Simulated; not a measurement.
One change: `[CH3][AlH][CH2]F` becomes `[CH3][Al]([CH3])[CH2]F`.

PBE0-D4/def2-TZVP geometries, multiplicity 1. Each molecule was computed in one conformer, which needn't be the lowest.

```tsv
property	`[CH3][AlH][CH2]F`
HOMO–LUMO gap (ωB97M-V/def2-TZVPP) / eV	10.30
LUMO energy (PBE/def2-TZVPP) / eV	-1.89
HOMO energy (B3LYP/def2-TZVPP) / eV	-7.37
LUMO energy (ωB97M-V/def2-TZVPP) / eV	0.44
HOMO–LUMO gap (PBE0/def2-TZVPP) / eV	6.46
size of the dipole moment (B3LYP/def2-TZVPP) / D	2.30
```

Task: Give the same properties after the change, and the shifts. (An estimate is asked.)

Result: Computed: 
```
                                        property  `[CH3][Al]([CH3])[CH2]F`  shift
         HOMO–LUMO gap (ωB97M-V/def2-TZVPP) / eV                     10.55   0.25
               LUMO energy (PBE/def2-TZVPP) / eV                     -1.41   0.48
             HOMO energy (B3LYP/def2-TZVPP) / eV                     -7.16   0.21
           LUMO energy (ωB97M-V/def2-TZVPP) / eV                      0.90   0.46
            HOMO–LUMO gap (PBE0/def2-TZVPP) / eV                      6.73   0.27
size of the dipole moment (B3LYP/def2-TZVPP) / D                      1.92  -0.38
```

With PBE0 the HOMO rises by 0.22 eV and the LUMO rises by 0.49 eV, so the gap widens by about 0.27 eV. PBE moves the HOMO by 0.21 eV and ωB97M-V by 0.21 eV. Dipoles are sizes alone; their direction can turn.

B3LYP here is the variant with VWN-RPA as its local correlation; programs differ in this.

Positive LUMOs are unbound, so they and the gaps depend on the basis.

Wall-clock times of runs on species here (10 to 13 atoms): PBE0-D4/def2-TZVPP single point (2 runs), 2.6 to 3.3 s each; B97M-V/def2-TZVPP single point (2 runs), 8.5 to 12 s each; wB97M-V/def2-TZVPP single point (2 runs), 10 to 13 s each; PBE0-D4/def2-TZVP relaxation (2 runs), 21 to 69 s each; PBE0-D4/def2-TZVP vibrational analysis (2 runs), 2.3 to 2.6 min each. They ran on 2 to 4 threads of Arm Neoverse V2. The hosts were shared with other jobs. The program was a development build.
